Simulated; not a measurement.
Saddle point of CH6ClFGe, closed shell (CH₅ClGe ([CH3][GeH2][Cl]) + HF → CH₅FGe ([CH3][GeH2][F]) + HCl; bonds formed: Ge1–F7, Cl2–H6; bonds broken: Ge1–Cl2, H6–F7), PBE0-D4/def2-TZVP structure:

```xyz
10
angstrom
Ge -0.6993 0.2044 -0.3019
Cl 1.0205 -1.1836 -1.6602
H -1.7213 -0.6815 -1.0185
H -1.3287 1.6024 -0.1215
C 0.1326 -0.3779 1.3397
H 1.0731 0.4876 -1.7530
F 0.6371 1.3723 -1.4293
H -0.5060 -0.1003 2.1811
H 0.2994 -1.4525 1.3187
H 1.0927 0.1291 1.4448
```

Energies are electronic, without zero-point energy. Barriers and step energies count from the start structure reached by relaxing down the imaginary mode; all methods use the PBE0-D4 structures, on which another method's saddle can fall below an end. Program: an electronic-structure code. Basis: def2-TZVPP, with def2-QZVPP for the basis limit. Cores are frozen in the correlated methods. Filled d shells of the heavier atoms are correlated. The def2 sets are not built for correlating such inner shells, so the correlated values are less sure here. B3LYP uses VWN-RPA correlation. Extrapolation: Hartree–Fock as exp(−7.88 √X), correlation as X^−2.97.

| method | barrier (kJ/mol) | step energy (kJ/mol) |
| --- | --- | --- |
| SPW92 | 82.2 | 22.0 |
| PBE-D4 | 101.5 | 20.8 |
| BLYP-D4 | 106.4 | 12.8 |
| r2SCAN-D4 | 108.2 | 15.9 |
| B97M-V | 118.0 | 10.2 |
| PBE0-D4 | 116.9 | 23.2 |
| B3LYP-D4 | 118.1 | 14.8 |
| r2SCAN0-D4 | 119.9 | 19.7 |
| BHLYP-D4 | 132.9 | 15.4 |
| CAM-B3LYP-D4 | ? | 9.9 |
| wB97X-V | 122.3 | 13.8 |
| wB97M-V | 117.4 | 17.0 |
| B2PLYP | ? | 13.3 |
| PBE-QIDH | 127.4 | 21.9 |
| RPA on PBE | ? | 11.6 |
| HF | 164.3 | 9.0 |
| MP2 | 129.2 | 20.2 |
| CCSD | 138.5 | 14.7 |
| CCSD(T) | 131.2 | 15.9 |

**Question.** Fill in the withheld barriers. (An estimate is asked for; the value comes from the calculation.)

**Answer.** Computed: CAM-B3LYP-D4 120.0; RPA on PBE 127.8; B2PLYP 124.0 kJ/mol. Each is the energy of the saddle less that of the start structure, by the same method.

For comparison, the barrier by CCSD(T) at an estimated basis limit (MP2 extrapolated from triple and quadruple zeta, plus CCSD(T) − MP2 in triple zeta) is 131.0 kJ/mol.

No T1 diagnostic of these runs exceeds 0.012.

Labels in which every atom is bracketed show which atoms are joined, not bond orders.

For scale, one of the runs: CCSD(T)/def2-TZVPP, 236 basis functions, launched by `dft run in.yaml --threads 8 --pin off --events-out ev --progress --plain --max-ram 19148MiB`. Hardware: 8 CPU threads of an Arm Neoverse V1, shared host. Wall time 99 s; peak host memory 4.4 GiB.
